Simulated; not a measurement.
Two members of one family (Series CuX(AsH3)), computed with an electronic-structure code in the gas phase. The two geometries come from different levels. Binding counts from free atoms in the multiplicity of their measured ground term, without zero-point energy. Names give formal oxidation states. The structures are stationary points that may keep the symmetry of their start.

First: Cu(AsH3)(OMe) (singlet, charge 0, r2SCAN-D4/def2-SVP geometry).

```xyz
10

Cu   -0.101   -0.378    0.331
As    0.155    0.084    2.482
H     1.457    0.682    2.972
H     0.050   -1.000    3.534
H    -0.756    1.082    3.165
O    -0.329   -0.835   -1.363
C    -0.157   -0.077   -2.504
H    -0.825    0.815   -2.564
H    -0.377   -0.681   -3.412
H     0.882    0.309   -2.641
```

```json
{"level": "PBE-D4/def2-SVP", "HOMO (eV)": "-4.05", "LUMO (eV)": "-1.24", "gap (eV)": "2.81", "binding per atom (eV)": "3.21"}
{"level": "PBE-D4/def2-TZVP", "HOMO (eV)": "-4.44", "LUMO (eV)": "-1.48", "gap (eV)": "2.96", "binding per atom (eV)": "3.15"}
{"level": "HSE06-D4/def2-TZVP", "HOMO (eV)": "-5.29", "LUMO (eV)": "-1.07", "gap (eV)": "4.22", "binding per atom (eV)": "3.05"}
{"level": "BHLYP-D4/def2-TZVP", "HOMO (eV)": "-6.99", "LUMO (eV)": "0.10", "gap (eV)": "7.09", "binding per atom (eV)": "2.96"}
{"level": "ωB97X-V/def2-TZVP", "HOMO (eV)": "-8.07", "LUMO (eV)": "1.29", "gap (eV)": "9.36", "binding per atom (eV)": "3.11"}
```

Metal–donor distances: 1 × As 2.22 Å, 1 × O 1.77 Å.

Second: Cu(AsH3)(SMe) (singlet, charge 0, PBE0-D4/def2-SVP geometry).

```xyz
10

Cu   -0.135   -0.476   -0.598
As    0.729    0.716   -2.357
H     0.203    2.095   -2.684
H     0.632    0.145   -3.753
H     2.199    1.066   -2.402
S    -0.971   -1.669    0.980
C    -0.699   -0.624    2.455
H     0.369   -0.439    2.648
H    -1.108   -1.160    3.325
H    -1.218    0.345    2.385
```

Q: Estimate how these quantities change from the first to the second (second minus first).

A: 
```tsv
level	Δ HOMO (eV)	Δ LUMO (eV)	Δ gap (eV)	Δ binding per atom (eV)
PBE-D4/def2-SVP	0.12	-0.14	-0.26	-0.12
PBE-D4/def2-TZVP	0.18	-0.14	-0.33	-0.10
HSE06-D4/def2-TZVP	0.43	-0.14	-0.57	-0.07
BHLYP-D4/def2-TZVP	0.83	-0.10	-0.93	-0.06
ωB97X-V/def2-TZVP	0.58	-0.13	-0.71	-0.08
```

Metal–donor distances: 1 × As 2.29 Å, 1 × S 2.15 Å.

Timing: 18 timed runs behind this (inputs of 10 atoms) took 1.2 to 24 s of wall time each (median 6.3 s), on 4 threads of Arm Neoverse N1 or Arm Neoverse V1. Of these: PBE-D4/def2-SVP single point (2 runs), 1.2 to 1.9 s each; BHLYP-D4/def2-TZVP single point (2 runs), 4 to 6.5 s each; PBE0-D4/def2-TZVP single point (2 runs), 5.5 to 6.5 s each; wB97X-V/def2-TZVP single point (2 runs), 9.5 to 14 s each; PBE0-D4/def2-SVP relaxation, 15 s; r2SCAN-D4/def2-SVP relaxation, 24 s. Launch command: `dft run in.yaml --threads 4 --pin off --events-out ev --progress --plain --max-ram 3916MiB`. Each time covers all that its run computed. The hosts were shared, and the program was a development build.
